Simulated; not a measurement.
Born–Oppenheimer molecular dynamics of CH$_{5}$BrSeSi (9 atoms, charge 0, multiplicity 1). It starts at the highest image of a converged band. Of that band: Neighbouring images differ by up to 1.7 eV, so the band resolves the path poorly. A vibrational analysis at the climbing image gives one clearly imaginary mode, 368i cm⁻¹: a first-order saddle point.

All numbers below come from RKS BLYP-D4/def2-SVP.

```
ensemble                      : NVE (velocity Verlet)
time step                     : 0.5 fs
steps asked                   : 200
starting velocities drawn for : 100 K
seed                          : 8634
```

Frames 5 fs apart, positions in Å, forces in eV/Å.

Velocities at 35.0 fs (Å/ps):

```
C 2.65 -3.33 -1.85
Si -3.18 -1.27 -0.38
Se 1.72 1.24 1.18
Br -1.07 -0.20 -1.01
H -1.98 6.79 0.13
H -11.96 0.23 3.81
H 14.45 1.84 3.58
H 5.51 -11.12 16.80
H 1.44 -3.48 -4.50
```

```xyz
9
Properties=species:S:1:pos:R:3:forces:R:3 time_fs=35.0 energy_less_start_eV=-0.021 T=123
C -0.659 0.716 -0.699 -0.03 0.28 -0.11
Si -0.733 -0.930 0.269 -0.19 -0.23 0.01
Se 2.088 -0.517 1.185 0.20 0.11 0.11
Br -0.328 -2.487 -1.397 0.03 0.03 0.02
H -0.685 1.562 0.039 0.01 -0.18 -0.37
H -1.575 0.761 -1.341 0.11 0.09 0.17
H 0.222 0.809 -1.375 -0.15 0.02 0.20
H 0.678 -1.038 1.639 0.00 0.01 0.00
H 1.701 0.866 1.608 0.03 -0.12 -0.03
9
Properties=species:S:1:pos:R:3:forces:R:3 time_fs=40.0 energy_less_start_eV=-0.008 T=109
C -0.647 0.705 -0.709 -0.26 0.19 0.17
Si -0.750 -0.937 0.267 -0.07 -0.21 0.10
Se 2.097 -0.511 1.191 -0.01 -0.46 0.08
Br -0.333 -2.488 -1.402 0.03 0.02 0.01
H -0.691 1.560 -0.006 0.07 0.08 0.16
H -1.590 0.768 -1.301 0.21 -0.02 -0.23
H 0.255 0.815 -1.337 -0.12 -0.06 -0.24
H 0.720 -1.082 1.714 0.27 0.22 -0.16
H 1.704 0.855 1.589 -0.12 0.25 0.11
9
Properties=species:S:1:pos:R:3:forces:R:3 time_fs=45.0 energy_less_start_eV=-0.023 T=125
C -0.640 0.697 -0.716 -0.07 0.29 0.31
Si -0.767 -0.946 0.266 -0.10 -0.10 0.05
Se 2.106 -0.506 1.197 0.21 0.18 0.05
Br -0.339 -2.489 -1.407 0.03 0.00 -0.03
H -0.682 1.567 -0.026 0.07 -0.04 0.15
H -1.567 0.772 -1.314 -0.05 -0.04 -0.37
H 0.260 0.808 -1.346 -0.07 -0.10 -0.23
H 0.813 -1.081 1.759 -0.06 0.03 0.09
H 1.687 0.881 1.591 0.04 -0.22 -0.02
9
Properties=species:S:1:pos:R:3:forces:R:3 time_fs=50.0 energy_less_start_eV=-0.034 T=138
C -0.634 0.695 -0.718 -0.28 0.29 -0.45
Si -0.785 -0.956 0.266 -0.08 0.03 -0.05
Se 2.115 -0.500 1.203 0.44 0.17 -0.13
Br -0.344 -2.490 -1.412 0.03 -0.02 -0.05
H -0.657 1.568 -0.017 0.01 -0.20 -0.22
H -1.538 0.767 -1.392 0.28 0.01 0.36
H 0.247 0.778 -1.399 -0.13 -0.07 0.26
H 0.890 -1.075 1.826 -0.29 -0.16 0.28
H 1.675 0.870 1.592 0.03 -0.04 0.01
9
Properties=species:S:1:pos:R:3:forces:R:3 time_fs=55.0 energy_less_start_eV=-0.025 T=128
C -0.633 0.696 -0.727 0.08 -0.64 -0.09
Si -0.803 -0.966 0.265 0.02 0.18 -0.10
Se 2.126 -0.495 1.210 -0.27 -0.44 0.21
Br -0.349 -2.491 -1.417 0.01 -0.04 -0.06
H -0.631 1.546 -0.036 -0.03 0.41 0.15
H -1.483 0.766 -1.417 -0.68 0.13 -0.08
H 0.226 0.732 -1.410 0.50 0.00 0.05
H 0.922 -1.095 1.945 0.41 0.15 -0.15
H 1.667 0.855 1.596 -0.04 0.26 0.07
9
Properties=species:S:1:pos:R:3:forces:R:3 time_fs=60.0 energy_less_start_eV=-0.065 T=172
C -0.632 0.688 -0.740 -0.13 0.17 -0.29
Si -0.822 -0.974 0.263 0.02 0.28 -0.08
Se 2.136 -0.490 1.216 -0.28 0.18 0.19
Br -0.354 -2.492 -1.423 0.02 -0.04 -0.07
H -0.611 1.580 -0.048 -0.03 -0.41 -0.36
H -1.528 0.790 -1.427 0.42 0.00 0.39
H 0.281 0.686 -1.392 -0.36 0.06 0.26
H 1.032 -1.091 2.042 0.20 0.00 0.04
H 1.657 0.880 1.611 0.15 -0.23 -0.08
9
Properties=species:S:1:pos:R:3:forces:R:3 time_fs=65.0 energy_less_start_eV=-0.077 T=185
C -0.634 0.680 -0.756 -0.03 -0.55 0.52
Si -0.841 -0.980 0.261 0.07 0.34 -0.04
Se 2.145 -0.485 1.223 0.12 0.06 -0.29
Br -0.359 -2.494 -1.428 0.01 -0.04 -0.07
H -0.596 1.560 -0.107 0.03 0.36 0.51
H -1.522 0.816 -1.384 -0.25 -0.04 -0.54
H 0.291 0.653 -1.340 0.17 0.01 -0.51
H 1.184 -1.091 2.156 -0.15 -0.20 0.40
H 1.675 0.869 1.614 0.02 0.07 0.03
9
Properties=species:S:1:pos:R:3:forces:R:3 time_fs=70.0 energy_less_start_eV=-0.116 T=228
C -0.635 0.666 -0.764 0.02 0.40 0.13
Si -0.859 -0.983 0.258 0.13 0.29 -0.03
Se 2.154 -0.480 1.230 -0.48 -0.55 0.34
Br -0.364 -2.495 -1.434 0.01 -0.05 -0.06
H -0.577 1.573 -0.094 -0.03 -0.48 -0.20
H -1.533 0.829 -1.424 0.41 -0.15 0.07
H 0.303 0.627 -1.374 -0.45 0.07 -0.02
H 1.326 -1.121 2.336 0.45 0.30 -0.35
H 1.697 0.871 1.623 -0.06 0.17 0.11
9
Properties=species:S:1:pos:R:3:forces:R:3 time_fs=75.0 energy_less_start_eV=-0.163 T=281
C -0.637 0.655 -0.770 -0.04 -0.41 -0.21
Si -0.875 -0.983 0.255 0.22 0.18 -0.07
Se 2.162 -0.476 1.237 -0.40 0.11 0.11
Br -0.369 -2.497 -1.440 0.00 -0.06 -0.02
H -0.564 1.519 -0.095 -0.02 0.35 0.17
H -1.485 0.813 -1.467 -0.26 0.00 0.10
H 0.246 0.614 -1.429 0.28 0.01 0.00
H 1.553 -1.094 2.456 0.14 0.12 -0.06
H 1.711 0.899 1.652 0.09 -0.30 -0.02
9
Properties=species:S:1:pos:R:3:forces:R:3 time_fs=80.0 energy_less_start_eV=-0.168 T=286
C -0.638 0.639 -0.778 0.20 0.10 -0.20
Si -0.890 -0.982 0.251 0.24 0.03 -0.05
Se 2.169 -0.473 1.245 -0.17 -0.14 -0.29
Br -0.374 -2.498 -1.446 -0.01 -0.06 0.02
H -0.556 1.511 -0.082 -0.07 -0.07 -0.30
H -1.485 0.795 -1.483 -0.28 0.04 0.26
H 0.231 0.607 -1.474 0.12 0.02 0.31
H 1.818 -1.040 2.565 -0.02 -0.07 0.18
H 1.740 0.876 1.681 -0.03 0.15 0.07
9
Properties=species:S:1:pos:R:3:forces:R:3 time_fs=85.0 energy_less_start_eV=-0.164 T=281
C -0.637 0.625 -0.791 -0.16 0.24 -0.17
Si -0.903 -0.981 0.247 0.20 -0.10 0.02
Se 2.175 -0.469 1.252 -0.23 -0.35 0.61
Br -0.379 -2.500 -1.452 0.00 -0.04 0.06
H -0.563 1.506 -0.117 -0.02 0.04 -0.03
H -1.541 0.784 -1.443 0.27 -0.09 0.21
H 0.249 0.602 -1.460 -0.07 -0.01 0.02
H 2.080 -0.990 2.688 0.02 0.19 -0.71
H 1.766 0.878 1.723 -0.01 0.12 -0.01
9
Properties=species:S:1:pos:R:3:forces:R:3 time_fs=90.0 energy_less_start_eV=-0.127 T=240
C -0.636 0.614 -0.805 0.25 0.19 0.69
Si -0.914 -0.981 0.243 0.17 -0.17 0.07
Se 2.181 -0.467 1.261 -0.22 0.34 0.10
Br -0.384 -2.502 -1.458 0.01 -0.01 0.11
H -0.573 1.511 -0.157 0.05 0.08 0.21
H -1.565 0.756 -1.375 -0.21 -0.04 -0.56
H 0.258 0.596 -1.447 -0.06 -0.03 -0.36
H 2.343 -0.908 2.677 -0.08 -0.11 -0.06
H 1.791 0.900 1.760 0.08 -0.26 -0.19
```

Of the whole run (100 fs, mean temperature of the second half 217 K): The conserved energy stayed within 0.041 meV per atom of its start (net change 0.032 meV per atom), so the integration is sound. The kinetic energy rose, since the run started high on the potential surface and went downhill. It ends in pieces (CH3BrSi + H2Se), so much of that is their flight and rotation, not heat. A run of 0.1 ps of so small a system gives no equilibrium averages. The orbitals stay closed-shell, which can raise the energy where a bond breaks towards radicals; this wasn't checked here.

Time of the run: 6.2 min on 2 threads of Intel(R) Xeon(R) Platinum 8488C (Sapphire Rapids) (shared host), peak memory 0.2 GiB.
